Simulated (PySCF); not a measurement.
The PySCF input:
```python
from pyscf import gto, scf, mcscf, mp
import numpy

mol = gto.M(
    atom='''
B    -0.23530942    0.05065598   -0.31879036
C     0.95722815    0.97668824   -0.09886950
C     1.90081975    1.69957025    0.08675153
H     2.72725879    2.32812622    0.25472632
Cl   -0.53405600   -1.20634173    0.83567157
O    -1.08472265    0.13147386   -1.34914136
H    -0.94226590    0.81706148   -2.00135251
''',
    basis='6-31g',
    verbose=3,
)

mf = scf.RHF(mol)
mf.kernel()
mc = mcscf.CASSCF(mf, 4, 4)
mc.fix_spin_(ss=0.0)
noons, natorbs = mcscf.addons.make_natural_orbitals(mp.MP2(mf).run())
mc.kernel(natorbs)
occ = numpy.linalg.eigvalsh(mc.fcisolver.make_rdm1(mc.ci, mc.ncas, mc.nelecas))[::-1]
ss = mc.fcisolver.spin_square(mc.ci, mc.ncas, mc.nelecas)[0]
print('natural occupations', occ.round(4), ' <S^2>', round(ss, 4))
```

What does this run give for the total energy, SCF-reference Mulliken (on the basis functions themselves) charges in atom order, SCF-reference HOMO-LUMO gap, nuclear repulsion energy, natural occupations of the active orbitals, SCF-reference dipole moment?


```
Item                                                                                                                                           Value
--------------------------------------------------------------------------------  ------------------------------------------------------------------
total energy                                                                                                                            -635.9537 Eh
SCF-reference Mulliken (on the basis functions themselves) charges in atom order  B1 0.70, C2 -0.35, C3 -0.25, H4 0.34, Cl5 -0.15, O6 -0.73, H7 0.44
SCF-reference HOMO-LUMO gap                                                                                                                 13.89 eV
nuclear repulsion energy                                                                                                                 169.8354 Eh
natural occupations of the active orbitals                                                                                    1.93, 1.93, 0.07, 0.07
SCF-reference dipole moment                                                                                                                   4.30 D
```
